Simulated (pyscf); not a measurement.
Optimised with ωB97X-D3(BJ)/def2-SVP in PySCF. MP2 and CC: frozen core, UHF for open shells. ΔMP2 is the change of the MP2 total energy from the triple- to the quadruple-zeta basis.

Problem. Estimate by transition-state theory (the high-pressure limit) the rate constant of HO–Hf(OH)=S → O=Hf(OH)–SH (singlet surface; H–O broken, H–S formed) at 600 K, with CCSD(T)/def2-TZVPP + ΔMP2(QZVPP) energies (ideal gas, 1 atm, RRHO with modes under 100 cm⁻¹ raised to 100, one conformer, R ln 2 for chiral ones without a mode under 150 cm⁻¹; no tunnelling).

Solution. The electronic barrier is 34.5 kcal/mol and the thermal terms add -1.0, so ΔG‡ = 33.5 kcal/mol. With k_BT/h = 1.25e+13 s⁻¹ and RT = 1.192 kcal/mol, k = 8.1e+00 s⁻¹; so small a molecule is far into fall-off at 1 atm, where the true rate is lower. Wigner's tunnelling factor for 1592i cm⁻¹ would be 1.61, likely too low at so high a frequency. A shift of 1 kcal/mol in the barrier changes k by a factor 2.3. At the saddle there is also a short H–Hf contact that neither side keeps, since H passes from O to S in a four-membered ring with Hf, which holds it near the metal. This is the saddle that the search found; another between the same sides may lie lower. The CCSD(T) − MP2 part came from the unnamed code, without density fitting, on the same reference. The frozen core leaves the outer d or s,p core shells of the metals and heavy elements correlated in the MP2 and CC values, and def2-TZVPP describes them poorly, which can shift differences by a few kcal/mol. Elements past Kr carry the def2 core potentials, without spin-orbit coupling.
